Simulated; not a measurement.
Calculated with an electronic-structure code (gas phase, PBE0-D4/def2-TZVP geometries, no zero-point term in ΔE). CBS: MP2 limit from def2 TZ/QZ plus the TZ coupled-cluster correction, frozen cores. Functionals use def2-TZVPP. Each species was taken in one conformer, which may not be the lowest.

Reaction (redistribution): `P[SiH2]CCl` + `N[SiH2]F` → `F[SiH2]P` + `N[SiH2]CCl`

```tsv
level	ΔE (kJ/mol)	difference from CCSD(T)/CBS
PBE-D4	25.4	-0.1
B97M-V	23.4	-2.1
ωB97X-V	24.3	-1.2
ωB97M-V	24.9	-0.6
BLYP	21.8	-3.7
r2SCAN	23.9	-1.6
PBE0	24.2	-1.3
r2SCAN0	24.4	-1.1
LC-ωPBE	24.5	-1.0
HF/def2-TZVPP	20.6	-4.9
SCS-MP2/def2-TZVPP	25.7	0.2
HF/def2-QZVPP	20.3	-5.2
MP2/def2-QZVPP	27.3	1.8
SCS-MP2/def2-QZVPP	25.3	-0.2
HF/CBS(def2)	20.3	-5.2
CCSD/CBS(def2)	24.6	-0.9
CCSD(T)/CBS	25.5	0
```

Largest T1 diagnostic among the species: 0.013.

Leaving LDA and LC-ωPBE aside and taking each functional with its dispersion term where it has one, the values, not all of them listed here, spread over 2.6 kJ/mol, from B97M-V to PBE-QIDH. LDA lies +3.6 kJ/mol from PBE without D4. In def2-TZVPP, CCSD(T) changes the Hartree–Fock value by +5.3 kJ/mol (the triples alone add +1.0 kJ/mol) and MP2 changes it by +7.0 kJ/mol. At CCSD(T), def2-SVP lies +5.9 kJ/mol from the extrapolated value and def2-TZVPP +0.4 kJ/mol.

CCSD(T)/CBS has its own doubt, a few kJ/mol and more with outer-core shells, so smaller differences from it don't rank the levels.

Wall-clock times of runs on species here (7 to 10 atoms): CCSD(T)/def2-SVP single point (4 runs), 1 to 4 s each; PBE0-D4/def2-TZVPP single point (4 runs), 1.8 to 5 s each; MP2/def2-QZVPP single point (4 runs), 8.5 to 31 s each; PBE0-D4/def2-TZVP vibrational analysis (4 runs), 43 s to 3.4 min each. They ran on 2 threads of Arm Neoverse V1 or Intel Xeon 6975P-C (where recorded). Some hosts were shared, so the times are rough. The program was a development build.
